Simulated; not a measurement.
All-electron atom: Au VII in [Xe] 4f14 5d4 6s1 (not the ground configuration).

All-electron calculation, non-relativistic Kohn-Sham, PBE, spin-polarised, spherical densities, point nucleus; open shells are filled with parallel spins first (spin-orbit coupling, left out, can overturn this in heavy ions); relativity is left out, which matters for an element this heavy. Program: a radial shooting solver on a logarithmic mesh with Libxc functionals.

Energy parts (eV):
total: -485967.25
kinetic: 485855.09
electron-nucleus: -1150620.05
Hartree: 188008.84
exchange-correlation: -9211.12

Orbitals (lengths in bohr, moments of r in powers of bohr; <r^-3> diverges for s and p1/2):
| orbital | occ. | eigenvalue (eV) | <r^4> | <r^-3> | <1/r> | <r> |
|---|---|---|---|---|---|---|
| 1s up | 1 | -73169.57 | 6.068e-07 | - | 78.45 | 0.01916 |
| 1s down | 1 | -73169.53 | 6.068e-07 | - | 78.45 | 0.01916 |
| 2s up | 1 | -12291.32 | 0.00009768 | - | 18.46 | 0.08072 |
| 2s down | 1 | -12290.83 | 0.00009768 | - | 18.46 | 0.08072 |
| 2p up | 3 | -11820.49 | 0.00006117 | 17440 | 18.50 | 0.06821 |
| 2p down | 3 | -11820.11 | 0.00006117 | 17440 | 18.50 | 0.06821 |
| 3s up | 1 | -2949.969 | 0.003323 | - | 7.153 | 0.2037 |
| 3s down | 1 | -2949.759 | 0.003322 | - | 7.154 | 0.2037 |
| 3p up | 3 | -2728.084 | 0.002938 | 3797 | 7.108 | 0.1941 |
| 3p down | 3 | -2727.870 | 0.002937 | 3798 | 7.108 | 0.1941 |
| 3d up | 5 | -2314.309 | 0.001956 | 676.7 | 7.040 | 0.1695 |
| 3d down | 5 | -2313.970 | 0.001956 | 676.7 | 7.040 | 0.1695 |
| 4s up | 1 | -697.4660 | 0.07380 | - | 3.128 | 0.4485 |
| 4s down | 1 | -697.0673 | 0.07368 | - | 3.127 | 0.4485 |
| 4p up | 3 | -601.7366 | 0.07962 | 895.9 | 3.040 | 0.4526 |
| 4p down | 3 | -601.3078 | 0.07943 | 895.6 | 3.040 | 0.4525 |
| 4d up | 5 | -425.7893 | 0.09450 | 141.0 | 2.857 | 0.4606 |
| 4d down | 5 | -425.2683 | 0.09400 | 141.1 | 2.858 | 0.4603 |
| 4f up | 7 | -189.9676 | 0.1586 | 30.68 | 2.514 | 0.4851 |
| 4f down | 7 | -189.2788 | 0.1544 | 30.80 | 2.519 | 0.4833 |
| 5s up | 1 | -177.2111 | 1.764 | - | 1.326 | 1.000 |
| 5s down | 1 | -173.5766 | 1.735 | - | 1.336 | 0.9950 |
| 5p up | 3 | -145.6489 | 2.359 | 165.2 | 1.231 | 1.068 |
| 5p down | 3 | -141.7637 | 2.327 | 168.5 | 1.240 | 1.063 |
| 5d up | 4 | -93.8408 | 5.016 | 19.36 | 1.018 | 1.268 |
| 5d down | 0 | -89.6155 | 5.060 | 19.63 | 1.021 | 1.268 |
| 6s up | 1 | -66.9512 | 32.17 | - | 0.6202 | 2.091 |
| 6s down | 0 | -63.6824 | 32.77 | - | 0.6146 | 2.102 |

The highest occupied level is 6s up at -66.951 eV. The configuration is held as typed, so some empty levels lie below it. The electron density at the nucleus is 3.539e+05 e/bohr^3. The density falls to 0.001 e/bohr^3 at r = 3.23 bohr. Virial ratio -V/T = 2.00023. Summed over all electrons, <r^2> = 30.97 bohr^2, which gives a Langevin (diamagnetic) susceptibility term of -24.5 x 10^-6 cm^3/mol. Spin moment in Bohr magnetons: 5.

Run time: the run behind this needed 0.22 s (wall time) on one thread (processor not recorded).
